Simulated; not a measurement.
The numbers below are computed, except where a source is named.
Species: Md63+. Configuration: [Kr] 4d2.

Level of theory: non-relativistic Kohn-Sham, PBE, spin-polarised, spherical densities, point nucleus; open shells are filled with parallel spins first (spin-orbit coupling, left out, can overturn this in heavy ions); relativity is left out, which matters for an element this heavy (a radial shooting solver on a logarithmic mesh with Libxc functionals).

Energy parts (eV):
total: -781849.17
kinetic: 781788.98
electron-nucleus: -1690838.22
Hartree: 136768.37
exchange-correlation: -9568.29

Orbitals (lengths in bohr, moments of r in powers of bohr; r(90%) holds 90 % of the orbital's charge):
\begin{tabular}{lrrrrrr}
orbital & occ. & eigenvalue (eV) & <r^4> & <1/r> & <r^2> & r(90%) \\ \hline
1s up & 1 & -125692.5 & 2.249e-07 & 100.4 & 0.0002990 & 0.0266 \\
1s down & 1 & -125692.4 & 2.249e-07 & 100.4 & 0.0002990 & 0.0266 \\
2s up & 1 & -25279.87 & 0.00003441 & 23.94 & 0.004546 & 0.0953 \\
2s down & 1 & -25275.70 & 0.00003441 & 23.94 & 0.004546 & 0.0953 \\
2p up & 3 & -24654.98 & 0.00002120 & 23.99 & 0.003329 & 0.0845 \\
2p down & 3 & -24651.75 & 0.00002120 & 23.99 & 0.003329 & 0.0845 \\
3s up & 1 & -9145.156 & 0.0009920 & 9.696 & 0.02607 & 0.220 \\
3s down & 1 & -9142.620 & 0.0009901 & 9.700 & 0.02604 & 0.219 \\
3p up & 3 & -8848.189 & 0.0008453 & 9.658 & 0.02359 & 0.212 \\
3p down & 3 & -8845.835 & 0.0008437 & 9.661 & 0.02357 & 0.212 \\
3d up & 5 & -8306.405 & 0.0005191 & 9.588 & 0.01759 & 0.189 \\
3d down & 5 & -8303.234 & 0.0005185 & 9.588 & 0.01759 & 0.188 \\
4s up & 1 & -4537.584 & 0.01239 & 4.987 & 0.09509 & 0.409 \\
4s down & 1 & -4528.872 & 0.01242 & 4.982 & 0.09521 & 0.409 \\
4p up & 3 & -4399.427 & 0.01185 & 4.942 & 0.09226 & 0.406 \\
4p down & 3 & -4390.542 & 0.01188 & 4.937 & 0.09237 & 0.406 \\
4d up & 2 & -4155.622 & 0.01025 & 4.851 & 0.08428 & 0.394 \\
4d down & 0 & -4146.388 & 0.01028 & 4.849 & 0.08438 & 0.394 \\
5s up & 0 & -2707.162 & 0.08853 & 3.012 & 0.2583 & 0.664 \\
5s down & 0 & -2703.617 & 0.08881 & 3.009 & 0.2587 & 0.664 \\
5p up & 0 & -2637.116 & 0.08847 & 2.983 & 0.2572 & 0.665 \\
5p down & 0 & -2633.571 & 0.08876 & 2.981 & 0.2576 & 0.665 \\
\end{tabular}

The highest occupied level is 4d up at -4155.6 eV. The electron density at the nucleus is 7.469e+05 e/bohr^3.

Timing: the calculation behind this needed 0.16 s of wall time on one thread (processor not recorded).
